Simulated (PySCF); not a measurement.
Pb (SMILES [Pb]), triplet (core potentials on Pb).

The PySCF input:
```python
from pyscf import gto, scf, dft

mol = gto.Mole()
mol.atom = '''
    Pb    0.000000    0.000000    0.000000
'''
mol.basis = 'def2-svpd'
mol.ecp = {'Pb': 'def2-svpd'}
mol.charge = 0
mol.spin = 2
mol.verbose = 4
mol.build()

mf = dft.UKS(mol)
mf.xc = 'wb97x_v'
mf.grids.atom_grid = (99, 590)
mf.grids.prune = None
mf.kernel()
```

What HOMO energy does PySCF with WB97X-V/def2-SVPD give?

-6.61 eV

Estimate the number of basis functions that WB97X-V/def2-SVPD returns for this input.

32

These values belong to the state on which the SCF converged, which isn't shown to be the lowest.
